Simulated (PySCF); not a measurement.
Butyl vinyl ether, C6H12O.
Bonds: C1–C2 (double), C2–O3, O3–C4, C4–C5, C5–C6, C6–C7. Hydrogens: H8, H9 on C1; H10 on C2; H11, H12 on C4; H13, H14 on C5; H15, H16 on C6; H17, H18, H19 on C7.

Computed with PBE0-D3(BJ)/def2-SVP geometry optimisation, gas phase (PySCF).

(1) What internal coordinates does the optimisation give?

## Answers

(1) 
| bond | length (bohr) | order |
| --- | --- | --- |
| C1=C2 | 2.529 | double |
| C2–O3 | 2.533 | single |
| O3–C4 | 2.660 | single |
| C4–C5 | 2.856 | single |
| C5–C6 | 2.876 | single |
| C6–C7 | 2.873 | single |
| C1–H8 | 2.062 | single |
| C1–H9 | 2.060 | single |
| C2–H10 | 2.068 | single |
| C4–H11, C4–H12 | 2.093 | single |
| C5–H13, C5–H14 | 2.085 | single |
| C6–H15, C6–H16 | 2.087 | single |
| C7–H17, C7–H18, C7–H19 | 2.081 | single |

Bonds in one row agree within 0.02 bohr and their mean is given. Orders are formal, as drawn. A selection of angles:
| angle | degrees |
| --- | --- |
| C2–C1–H8 | 123.6 |
| C2–C1–H9 | 118.7 |
| H8–C1–H9 | 117.7 |
| C1–C2–O3 | 128.1 |
| C1–C2–H10 | 121.6 |
| O3–C2–H10 | 110.3 |
| C2–O3–C4 | 117.7 |
| O3–C4–C5 | 108.8 |
| O3–C4–H11 | 109.7 |
| C5–C4–H11 | 110.8 |
| H11–C4–H12 | 106.9 |
| C4–C5–C6 | 112.8 |
| C4–C5–H13 | 108.6 |
| C6–C5–H13 | 110.2 |
| H13–C5–H14 | 106.2 |
| C5–C6–C7 | 113.2 |
| C5–C6–H15 | 109.4 |
| C7–C6–H15 | 109.5 |
| H15–C6–H16 | 105.7 |
| C6–C7–H17 | 111.6 |
| H17–C7–H18 | 107.6 |

Dihedral angles: C1–C2–O3–C4 0° (synperiplanar); C2–O3–C4–C5 180° (antiperiplanar); O3–C4–C5–C6 180° (antiperiplanar); C4–C5–C6–C7 -179° (antiperiplanar).

The 4 C–C bonds span 1.338 Å (C1=C2, drawn double) to 1.522 Å (C5–C6, drawn single), a spread of 0.184 Å. Of the pairs four or more bonds apart, C4···H8 is among the closest relative to their van der Waals radii: 2.62 Å, 90 % of the sum of Bondi's values. The 7 heavy atoms lie in one plane (0.005 Å rms). The C–O distances run from 1.340 Å (C2–O3, drawn single) to 1.407 Å (O3–C4, drawn single), a spread of 0.067 Å.

Point group: Cs (every atom within 0.08 Å of its image). No frequency check. The numbers are those of one conformer.

Cost: about 60 s of CPU time on one thread; the machine was shared, so the figure is rough. This is the geometry optimisation.
